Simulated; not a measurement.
Reactions of `C[B](F)[SnH3]`.

Gas-phase electronic energies from the program, PBE0-D4/def2-TZVP geometries. CCSD(T)/CBS is the MP2 limit (def2-TZVPP, def2-QZVPP) plus CCSD(T) − MP2 in def2-TZVPP, frozen cores. This one scheme is used for every species. DFT in def2-TZVPP. B3LYP here is the variant with VWN-RPA as its local correlation; programs differ in this. def2 core potentials past Kr. For Ge, Se, Sn outer-core shells are correlated without core-valence functions, which leaves a few kJ/mol of doubt a bond. Scalar relativity is left out up to krypton. One conformer a species, not always the lowest.

| reaction | r2SCAN-D4 (kcal/mol) | B3LYP-D4 (kcal/mol) | ωB97M-V (kcal/mol) | HF/CBS(def2) (kcal/mol) | CCSD(T)/CBS(def2) (kcal/mol) |
| --- | --- | --- | --- | --- | --- |
| `C[B](F)[SnH3]` + `Cl[Si](Cl)(Cl)[GeH3]` → `Cl[Si](Cl)(Cl)[SnH3]` + `C[B](F)[GeH3]` | -2.0 | -2.2 | -2.0 | -2.0 | -2.2 |
| `C[B](F)[SnH3]` + `C#C` → `C#CB(C)F` + `[SnH4]` | -16.7 | -16.2 | -15.8 | -18.8 | -13.9 |
| `C[B](F)[SnH3]` + NH₃ → `[NH2][SnH3]` + `CBF` | 0.2 | -0.4 | -0.4 | -4.7 | -0.4 |
| `C[B](F)[SnH3]` + `BNC` → `BN(C)B(C)F` + `[SnH4]` | -24.9 | -24.6 | -25.7 | -28.1 | -24.2 |
| `C[B](F)[SnH3]` + `C[SeH]` → `C[Se]B(C)F` + `[SnH4]` | -21.5 | -20.2 | -20.4 | -19.8 | -19.7 |
| `C[B](F)[SnH3]` + `CC[Se]C` → `C[Se]B(C)F` + `C[CH2][SnH3]` | -23.8 | -22.6 | -22.8 | -22.1 | -23.4 |
| `C[B](F)[SnH3]` + `OC(F)(F)F` → `FC(F)(F)[O][SnH3]` + `CBF` | -13.0 | -14.0 | -13.4 | -17.9 | -13.4 |
| `C[B](F)[SnH3]` + `[CH3][SnH3]` → `[SnH3][CH2][SnH3]` + `CBF` | 1.8 | 1.2 | 0.6 | -1.0 | -0.7 |
| `C[B](F)[SnH3]` + `N[SiH2]CCl` → `CB(F)CCl` + `N[SiH2][SnH3]` | -10.3 | -10.0 | -9.4 | -10.4 | -9.3 |
| `C[B](F)[SnH3]` + `C[SiH2]CF` → `C[B](C)[SnH3]` + `FC[SiH2]F` | 2.6 | 2.4 | 2.7 | 0.6 | 0.9 |

Largest T1 diagnostic: 0.014, for `C[B](F)[SnH3]`.

Wall-clock times of runs on species here (4 to 14 atoms): PBE0-D4/def2-TZVPP single point (26 runs), 0.4 to 12 s each; B97M-V/def2-TZVPP single point (23 runs), 0.85 to 19 s each; MP2/def2-QZVPP single point (22 runs), 4.6 to 57 s each; CCSD(T)/def2-TZVPP single point (26 runs), 1.1 s to 19 min each. They ran on 2 to 4 threads of various AMD EPYC, Arm Neoverse and Intel Xeon processors (where recorded). Some hosts were shared, and the program was a development build.
